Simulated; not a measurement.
Isoelectronic series with 60 electrons, all held in the configuration [Xe] 4f4 6s2, which need not be the ground one along the series. All-electron calculation, Dirac Kohn-Sham, PBE, spin-unpolarised, spherical densities, finite nucleus; open shells fill j = l - 1/2 first; Fermi nuclear charge, rms radius of each element as measured or else 0.836 A^(1/3) + 0.57 fm. Program: a radial shooting solver on a logarithmic mesh with Libxc functionals. Total energies (hartree) and orbital eigenvalues (eV) (* marks an orbital that is empty in some or all of the ions):

ion	E (hartree)	4f7/2*	4f5/2	6s1/2
Nd	-9629.3831	-1.4404	-1.8404	-3.4967
Er8+	-13073.0525	-191.7250	-193.4183	-88.6408
Os16+	-17153.4422	-513.2626	-517.3691	-237.7722
Po24+	-21921.2449	-948.8059	-956.9873	-446.2845
U32+	-27447.5997	-1493.875	-1508.392	-715.6425
Fm40+	-33835.7071	-2146.167	-2169.962	-1049.701
Hs48+	-41232.8640	-2904.037	-2940.812	-1454.542
Lv56+	-49861.3831	-3765.945	-3820.233	-1939.135

4f7/2 drops below 6s1/2 between Nd and Er8+. 4f5/2 drops below 6s1/2 between Nd and Er8+.

Cost: 8 timed runs behind this needed 0.12 to 0.16 s of wall time each (median 0.14 s), on one thread (processor not recorded).
